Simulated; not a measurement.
Charge is removed step by step from the 7s down level of Mc, starting from [Rn] 5f14 6d10 7s(up 1, down 1) 7p3. Method: scalar-relativistic Kohn-Sham, SCAN, spin-polarised, spherical densities, finite nucleus; open shells are filled with parallel spins first (spin-orbit coupling, left out, can overturn this in heavy ions); meta-GGA in the generalised Kohn-Sham scheme; Fermi nuclear charge, rms radius 6.1 fm (estimated from 0.836 A^(1/3) + 0.57 fm); computed with a radial shooting solver on a logarithmic mesh with Libxc functionals.

removed (e)  E - E(0) (eV)  eigenvalue (eV)
0                    0.000          -17.682
0.25                 4.666          -19.664
0.5                  9.830          -21.662
0.75                15.491          -23.652

The mean slope of the eigenvalue, de/dn, is 7.96 eV per electron.

Timing: 4 timed runs behind this took 0.57 to 0.71 s of wall time each, on one thread (processor not recorded).
